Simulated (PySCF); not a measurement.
Estimate the missing entries of this data sheet.

Compound: C5H9NOSi.
Bonds: C1–N2, N2–C3 (aromatic), C3–C4 (aromatic), C4–C5 (aromatic), C5–C6 (aromatic), C6–O7, O7–Si8, N2–C6 (aromatic). Hydrogens: H9, H10, H11 on C1; H12 on C3; H13 on C4; H14 on C5; H15, H16, H17 on Si8.

Conformer (atom-mapped SMILES and torsion angles): `[CH3:1][n:2]1[cH:3][cH:4][cH:5][c:6]1[O:7][SiH3:8]`: C5–C6–O7–Si8 -1°.

```tsv
property	level	value
rotational constants A, B, C of the GFN2-xTB geometry	GFN2-xTB	?
dipole moment	wB97X-D/def2-SVPD	1.49 D
HOMO energy	wB97X-D/def2-SVPD	?
LUMO energy	wB97X-D/def2-SVPD	?
lowest singlet excitation	TDDFT wB97X-D/def2-SVPD	?
strongest line among the 8 lowest singlet transitions	TDDFT wB97X-D/def2-SVPD	?
lowest triplet excitation (Tamm–Dancoff)	TDA wB97X-D/def2-SVPD	?
static isotropic polarisability	wB97X-D/def2-SVPD	93.1 au
electronic spatial extent ⟨r²⟩ about the centre of nuclear charge	wB97X-D/def2-SVPD	1273 bohr²
```

Gas-phase values; electronic properties from PySCF, density fitting. One conformer (not necessarily the lowest) at the GFN2-xTB geometry, without solvent, vibrations or thermal averaging.

(1) What are the rotational constants A, B, C of the GFN2-xTB geometry?

(2) The lowest singlet excitation?

(3) Give the LUMO energy.

(4) What is the HOMO energy?

(5) The strongest line among the 8 lowest singlet transitions?

(6) What is the lowest triplet excitation (Tamm–Dancoff)?

Results:

(1) 3.361, 1.224, 0.912 GHz.

(2) 5.39 eV (230 nm, f = 0.000).

(3) 1.82 eV.

(4) -7.39 eV.

(5) S2 at 6.13 eV (202 nm, f = 0.130).

(6) 4.42 eV.

In atomic units the dipole is 0.59 e·bohr (1 au = 2.5417 D). The polarisability is 13.80 Å³ as a volume (1 au = 0.148185 Å³), or 1.37 au for each of the 68 electrons. The 8 singlets span 5.39 to 6.93 eV, and their oscillator strengths add up to 0.30.

For the TDDFT job (wB97X-D/def2-SVPD), hardware: an Arm Neoverse N1 with one thread, shared host. Cost: 91 s of wall time, 1.1 GiB resident at most.
